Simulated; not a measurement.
A set of 12 reactions (hydrogenolysis), with CCSD(T)/CBS values in kJ/mol:

```csv
reaction,ΔE
`C=CC(F)F` + H₂ → `C=CCF` + H–F,-69.0
`C[O][Zn][F]` + H₂ → `[F][ZnH]` + CH₃OH,-4.9
`CC(O)(F)CF` + H₂ → `CC(O)F` + `CF`,-31.2
`C[O][InH][CH3]` + H₂ → `[CH3][InH2]` + CH₃OH,29.5
`C/C(S)=C/N` + H₂ → `N/C=C\S` + CH₄,-59.2
`C[N](C)[Sn]([Cl])([N](C)C)[N](C)C` + H₂ → `C[N](C)[SnH]([N](C)C)[N](C)C` + HCl,91.3
`N[AsH]S` + H₂ → `N[AsH2]` + H₂S,12.7
`CC(F)S` + H₂ → `CCS` + H–F,-92.7
`[CH3][InH][CH2]Br` + H₂ → `[CH3][InH][CH3]` + HBr,-64.4
`CC(=S)[NH][AlH2]` + H₂ → `CC=S` + `[NH2][AlH2]`,-8.6
`CB(Cl)CF` + H₂ → `CBCl` + `CF`,-15.2
`[NH2][AlH][CH2][SiH3]` + H₂ → `[NH2][AlH2]` + `C[SiH3]`,-5.6
```

Gas-phase electronic energies from the program, PBE0-D4/def2-TZVP geometries. CCSD(T)/CBS is the MP2 limit (def2-TZVPP, def2-QZVPP) plus CCSD(T) − MP2 in def2-TZVPP, frozen cores. This one scheme is used for every species. Double bonds are as drawn, so ΔE can hold a change between cis and trans. Functionals use def2-TZVPP. def2 core potentials past Kr. For As, Br, In, Sn outer-core shells are correlated without core-valence functions, which leaves a few kJ/mol of doubt a bond. Scalar relativity is left out up to krypton. One conformer a species, not always the lowest. Close contacts that the SMILES don't draw, and that count in the energies: Br···In 3.07 Å in `[CH3][InH][CH2]Br`.

Q: Give the mean, mean absolute and largest difference (level minus CCSD(T)/CBS, kJ/mol) for: PBE-D4, r2SCAN-D4, ωB97X-V, ωB97M-V, HF/def2-TZVPP, MP2/def2-TZVPP, SCS-MP2/def2-TZVPP, CCSD/def2-TZVPP, CCSD(T)/def2-TZVPP, MP2/def2-QZVPP, SCS-MP2/def2-QZVPP, HF/CBS(def2), MP2/CBS(def2), CCSD/CBS(def2). (An estimate is asked.)

A: Computed: 
```json
{"level": "PBE-D4", "mean": "3.9", "mean absolute": "7.1", "largest": "16.4"}
{"level": "r2SCAN-D4", "mean": "4.8", "mean absolute": "6.8", "largest": "17.8"}
{"level": "ωB97X-V", "mean": "-0.7", "mean absolute": "6.6", "largest": "14.1"}
{"level": "ωB97M-V", "mean": "-0.9", "mean absolute": "6.4", "largest": "-13.1"}
{"level": "HF/def2-TZVPP", "mean": "-19.7", "mean absolute": "20.5", "largest": "-36.1"}
{"level": "MP2/def2-TZVPP", "mean": "2.0", "mean absolute": "2.6", "largest": "7.3"}
{"level": "SCS-MP2/def2-TZVPP", "mean": "-2.2", "mean absolute": "2.7", "largest": "-4.9"}
{"level": "CCSD/def2-TZVPP", "mean": "-7.6", "mean absolute": "7.9", "largest": "-14.3"}
{"level": "CCSD(T)/def2-TZVPP", "mean": "-2.7", "mean absolute": "3.9", "largest": "-8.3"}
{"level": "MP2/def2-QZVPP", "mean": "3.6", "mean absolute": "4.8", "largest": "7.6"}
{"level": "SCS-MP2/def2-QZVPP", "mean": "-0.8", "mean absolute": "1.9", "largest": "-4.6"}
{"level": "HF/CBS(def2)", "mean": "-19.4", "mean absolute": "20.0", "largest": "-34.8"}
{"level": "MP2/CBS(def2)", "mean": "4.6", "mean absolute": "6.3", "largest": "9.9"}
{"level": "CCSD/CBS(def2)", "mean": "-5.0", "mean absolute": "5.0", "largest": "-7.1"}
```

The largest T1 diagnostic in the set is 0.018, for `[F][ZnH]` (customary mark 0.02).

CCSD(T)/CBS is a level of theory with its own doubt, and the functionals carry their triple-zeta basis error, so these figures describe this set and don't rank the functionals.

Wall-clock times of runs on species here (2 to 29 atoms): PBE-D4/def2-TZVPP single point (33 runs), 0.1 to 11 s each on 2 to 11 threads, plus one NVIDIA H100 GPU for 2 of the runs; r2SCAN-D4/def2-TZVPP single point (33 runs), 0.2 to 43 s each on 2 to 11 threads, plus one NVIDIA H100 GPU for 2 of the runs; wB97X-V/def2-TZVPP single point (33 runs), 0.15 s to 1.7 min each on 2 to 11 threads, plus one NVIDIA H100 GPU for 2 of the runs; wB97M-V/def2-TZVPP single point (33 runs), 0.15 to 32 s each on 2 to 11 threads, plus one NVIDIA H100 GPU for 2 of the runs; MP2/def2-QZVPP single point (20 runs), 6.5 to 53 s each on 2 to 11 threads, plus one NVIDIA H100 GPU for 2 of the runs; PBE0-D4/def2-TZVP vibrational analysis (27 runs), 0.15 s to 4.3 min each on 2 to 4 threads. They ran on various AMD EPYC, Arm Neoverse and Intel Xeon processors (where recorded). Some hosts were shared, and the program was a development build.
